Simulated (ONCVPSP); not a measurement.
Am (Z = 95): ONCV pseudisation with LDA (Perdew-Wang 92), fully relativistic reference atom.

* Element: americium
* Generator: ONCVPSP 4.0.1
* Type: optimised norm-conserving Vanderbilt (ONCV)
* Functional: LDA (Perdew-Wang 92)
* Relativity: fully relativistic
* Frozen core: [Xe] 4f14 5d10 5f7
* Valence charge: 10
* Reference configuration: 6s2 6p6 7s1 (charge +1)
* Partial waves: 6s+7s: rc 1.80 bohr, ncon 5, nbas 9, qcut 7.6 1/bohr, 2 projectors; 6p: rc 2.85 bohr, ncon 5, nbas 9, qcut 5.1 1/bohr, 2 projectors, debl 1.4 Ha; d scattering state at 0.16 Ha: rc 2.85 bohr, ncon 4, nbas 7, qcut 3.5 1/bohr, 2 projectors, debl 3.9 Ha
* Local potential: polynomial inside 1.65 bohr (lpopt 5, dvloc0 3 Ha)
* Core correction: Teter function, parameters optimised by the program

Open shells are filled in proportion to 2j + 1.

All-electron outer shells of the reference configuration (LDA (PZ), scalar-relativistic, ld1.x):

| shell | level (eV) | outermost node (bohr) | outermost maximum (bohr) |
| --- | --- | --- | --- |
| 6p | -29.43 | 0.83 | 1.52 |
| 7s | -9.34 | 1.65 | 3.23 |
| 5f | -9.03 | 0.41 | 0.96 |

Task: Does this generation succeed?

Result: No. ONCVPSP 4.0.1 stopped with "ERROR pspot: first pseudo wave function has node, program will stop": the optimised pseudo-wave of the first projector has a node, so the radial equation cannot be inverted for a potential. It happened in the s channel.

The ONCVPSP run behind this lasted 0.36 s of wall time on one thread (processor not recorded).
